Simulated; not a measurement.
Reactions of `[CH3][GeH2][SiH2]Cl`.

Calculated with an electronic-structure code (gas phase, PBE0-D4/def2-TZVP geometries, no zero-point term in ΔE). CCSD(T)/CBS is the MP2 limit (def2-TZVPP, def2-QZVPP) plus CCSD(T) − MP2 in def2-TZVPP, frozen cores. This one scheme is used for every species. For Ge, Se outer-core shells are correlated without core-valence functions, which leaves a few kJ/mol of doubt a bond. Scalar relativity is left out up to krypton. One conformer a species, not always the lowest.

Q: Order these by ΔE at CCSD(T)/CBS, lowest first. (Estimate.)
A. `[CH3][GeH2][SiH2]Cl` + `C=CN(C)[SiH2]Cl` → `C=CN([SiH2]Cl)[SiH2]Cl` + `[CH3][GeH2][CH3]`
B. `[CH3][GeH2][SiH2]Cl` + `F[SiH](F)[GeH3]` → `[F][GeH2][SiH2]Cl` + `C[SiH](F)[GeH3]`
C. `[CH3][GeH2][SiH2]Cl` + `[CH3][Al]([F])[SH]` → `C[S][Al]([CH3])[F]` + `Cl[SiH2][GeH3]`
D. `[CH3][GeH2][SiH2]Cl` + H₂Se → `[CH3][GeH2][SeH]` + `[SiH3]Cl`
E. `[CH3][GeH2][SiH2]Cl` + `BO` → `B[O][GeH2][CH3]` + `[SiH3]Cl`
F. `[CH3][GeH2][SiH2]Cl` + `O[SiH2]O` → `O[SiH2]O[SiH2]Cl` + `[CH3][GeH3]`
G. `[CH3][GeH2][SiH2]Cl` + `OC1NCS1` → `CN1CSC1O` + `Cl[SiH2][GeH3]`
H. `[CH3][GeH2][SiH2]Cl` + `CC[Si]Cl` → `Cl[SiH2][GeH3]` + `CC(C)[Si]Cl`

A: F (-25.4 kcal/mol), A (-23.1 kcal/mol), D (-11.2 kcal/mol), E (-3.5 kcal/mol), G (+5.5 kcal/mol), H (+7.8 kcal/mol), C (+12.8 kcal/mol), B (+20.7 kcal/mol).

Largest T1 diagnostic: 0.014, for `BO`.

Wall times of runs on species here: PBE0-D4/def2-TZVP vibrational analysis (19 runs), 4.5 s to 4.2 min each. They ran on 2 to 4 threads of various AMD EPYC, Arm Neoverse and Intel Xeon processors (where recorded), plus one NVIDIA H100 GPU for 2 of the runs. Some shared hosts and GPUs; development build.
